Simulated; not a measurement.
Values are calculated unless marked as measured or tabulated.
All-electron atom: Ti3+ in [Ar] 3d1. Code: a radial shooting solver on a logarithmic mesh with Libxc functionals. Model: non-relativistic Kohn-Sham, PBE, spin-polarised, spherical densities, point nucleus; open shells are filled with parallel spins first.

Unscreened Slater integrals over Kohn-Sham orbitals (cm^-1). They are taken over the spin-up orbitals.

F0(3d,3d): 160350
F2(3d,3d): 75889
F4(3d,3d): 47567
F0(3d,3p): 172210
F2(3d,3p): 82794
G1(3d,3p): 103110
G3(3d,3p): 62674
F0(3d,3s): 176500
G2(3d,3s): 78673
F0(3d,2p): 220800
F2(3d,2p): 39258
G1(3d,2p): 27548
G3(3d,2p): 15592
F0(3p,3p): 187260
F2(3p,3p): 94450
F0(3p,3s): 192300
G1(3p,3s): 128150
F0(3p,2p): 253950
F2(3p,2p): 49386
G0(3p,2p): 19416
G2(3p,2p): 20126
F0(3s,3s): 197840
F0(3s,2p): 262780
G1(3s,2p): 21390
F0(2p,2p): 689770
F2(2p,2p): 323730

Derived for the open shells (J is the average intra-shell exchange parameter used in DFT+U). 3d: Racah B = F2/49 - 5 F4/441 = 1009 cm^-1, C = 35 F4/441 = 3775 cm^-1, C/B = 3.74, F4/F2 = 0.627, J = (F2 + F4)/14 = 8818 cm^-1.

Run time: the run behind this needed 0.08 s of wall time on one thread (processor not recorded).
